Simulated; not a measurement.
A set of 12 reactions (redistribution), with CCSD(T)/CBS values in kJ/mol:

```json
{"reaction": "`C[Si](C)(C)[O][In]([Cl])[Cl]` + `C[CH2][Zn][CH3]` → `C[CH2][In]([Cl])[Cl]` + `[CH3][Zn][O][Si](C)(C)C`", "ΔE": "-56.7"}
{"reaction": "`C[Si](C)(C)[O][In]([Cl])[Cl]` + `C[N](C)[Ga]([Cl])[Cl]` → `C[N](C)[In]([Cl])[Cl]` + `C[Si](C)(C)[O][Ga]([Cl])[Cl]`", "ΔE": "7.9"}
{"reaction": "`C[Si](C)(C)[O][In]([Cl])[Cl]` + `C[O][Zn][CH3]` → `[CH3][Zn][O][Si](C)(C)C` + `C[O][In]([Cl])[Cl]`", "ΔE": "-8.4"}
{"reaction": "`C[Si](C)(C)[O][In]([Cl])[Cl]` + `CBF` → `[CH3][In]([Cl])[Cl]` + `C[Si](C)(C)OBF`", "ΔE": "-100.1"}
{"reaction": "`[OH][Ge]([F])([F])[SiH3]` + `CBNC` → `[CH3][Ge]([OH])([F])[F]` + `CNB[SiH3]`", "ΔE": "22.3"}
{"reaction": "`C[Si](C)(C)[O][In]([Cl])[Cl]` + `CC(C)[NH][Ge]([CH3])([CH3])[Cl]` → `CC(C)[NH][In]([Cl])[Cl]` + `C[Si](C)(C)[O][Ge]([CH3])([CH3])[Cl]`", "ΔE": "-12.9"}
{"reaction": "`C[Si](C)(C)[O][In]([Cl])[Cl]` + `[CH3][Zn][Br]` → `[Cl][In]([Cl])[Br]` + `[CH3][Zn][O][Si](C)(C)C`", "ΔE": "9.6"}
{"reaction": "`O[SiH2][CH2][GeH3]` + `CN([SiH3])[SiH2]O` → `C[N]([SiH3])[GeH3]` + `O[SiH2]C[SiH2]O`", "ΔE": "37.1"}
{"reaction": "`CN[SiH2]S` + `FC([SiH3])CCl` → `CN[SiH2]CCl` + `FC([SiH3])S`", "ΔE": "75.2"}
{"reaction": "`CN[SiH2]S` + `C=N[SiH2]N` → `N[SiH2]S` + `C=N[SiH2]NC`", "ΔE": "-0.5"}
{"reaction": "`CN[SiH2]S` + `NCC(=O)[SeH]` → `CN[SiH2]CN` + `O=C(S)[SeH]`", "ΔE": "96.0"}
{"reaction": "`C[Si](C)(C)[O][In]([Cl])[Cl]` + `[SiH3][O][Ga]([Cl])[Cl]` → `C[Si](C)(C)[O][Ga]([Cl])[Cl]` + `[SiH3][O][In]([Cl])[Cl]`", "ΔE": "0.2"}
```

Gas-phase electronic energies from the program, PBE0-D4/def2-TZVP geometries. CCSD(T)/CBS adds triple-zeta CCSD(T) − MP2 to the extrapolated MP2 energy (def2 sets, frozen cores). This one scheme is used for every species. Functionals use def2-TZVPP. B3LYP here is the variant with VWN-RPA as its local correlation; programs differ in this. Elements past krypton have def2 core potentials. For Br, Ga, Ge, In, Se outer-core shells are correlated without core-valence functions, which leaves a few kJ/mol of doubt a bond. Scalar relativity is left out up to krypton. Each species was taken in one conformer, which may not be the lowest.

(1) Give the mean, mean absolute and largest difference (level minus CCSD(T)/CBS, kJ/mol) for: PBE-D4, r2SCAN-D4, B3LYP-D4, ωB97X-V, ωB97M-V, PBE, B3LYP, HF/def2-TZVPP, MP2/def2-TZVPP, SCS-MP2/def2-TZVPP, CCSD/def2-TZVPP, CCSD(T)/def2-TZVPP, MP2/def2-QZVPP, SCS-MP2/def2-QZVPP. (Estimate.)

The largest T1 diagnostic in the set is 0.015, for `C[O][Zn][CH3]` (customary mark 0.02).

CCSD(T)/CBS is a level of theory with its own doubt, and the functionals carry their triple-zeta basis error, so these figures describe this set and don't rank the functionals.

Results:

(1) The calculation gave: 
```json
{"level": "PBE-D4", "mean": "-2.4", "mean absolute": "3.9", "largest": "-9.5"}
{"level": "r2SCAN-D4", "mean": "-2.2", "mean absolute": "2.9", "largest": "-7.1"}
{"level": "B3LYP-D4", "mean": "-3.0", "mean absolute": "4.4", "largest": "-8.6"}
{"level": "ωB97X-V", "mean": "-1.3", "mean absolute": "2.0", "largest": "-4.3"}
{"level": "ωB97M-V", "mean": "-1.6", "mean absolute": "2.7", "largest": "-8.7"}
{"level": "PBE", "mean": "-2.6", "mean absolute": "3.9", "largest": "-9.5"}
{"level": "B3LYP", "mean": "-3.3", "mean absolute": "4.9", "largest": "-13.9"}
{"level": "HF/def2-TZVPP", "mean": "-0.7", "mean absolute": "6.4", "largest": "17.2"}
{"level": "MP2/def2-TZVPP", "mean": "-2.3", "mean absolute": "2.6", "largest": "-6.9"}
{"level": "SCS-MP2/def2-TZVPP", "mean": "-2.3", "mean absolute": "2.6", "largest": "-7.1"}
{"level": "CCSD/def2-TZVPP", "mean": "-2.0", "mean absolute": "3.0", "largest": "-6.8"}
{"level": "CCSD(T)/def2-TZVPP", "mean": "-1.9", "mean absolute": "2.0", "largest": "-5.3"}
{"level": "MP2/def2-QZVPP", "mean": "-1.2", "mean absolute": "1.5", "largest": "-4.5"}
{"level": "SCS-MP2/def2-QZVPP", "mean": "-1.3", "mean absolute": "1.5", "largest": "-4.7"}
```

Wall times of runs on species here (4 to 24 atoms): PBE-D4/def2-TZVPP single point (37 runs), 1.6 to 18 s each on 2 to 6 threads, plus one NVIDIA H100 GPU for 10 of the runs; B3LYP-D4/def2-TZVPP single point (37 runs), 2.1 to 22 s each on 2 to 6 threads, plus one NVIDIA H100 GPU for 10 of the runs; B97M-V/def2-TZVPP single point (29 runs), 3.2 to 36 s each on 2 to 6 threads, plus one NVIDIA H100 GPU for 8 of the runs; CCSD(T)/def2-QZVPP single point, 14 s on one NVIDIA H100 GPU, with 2 threads; PBE0-D4/def2-TZVP relaxation (37 runs), 9 s to 3 min each on 2 to 6 threads, plus one NVIDIA H100 GPU for 13 of the runs; PBE0-D4/def2-TZVP vibrational analysis (23 runs), 48 s to 9.5 min each on 2 to 4 threads, plus one NVIDIA H100 GPU for 5 of the runs. They ran on various AMD EPYC, Arm Neoverse and Intel Xeon processors (where recorded). Some hosts and some GPUs were shared with other jobs. The program was a development build.
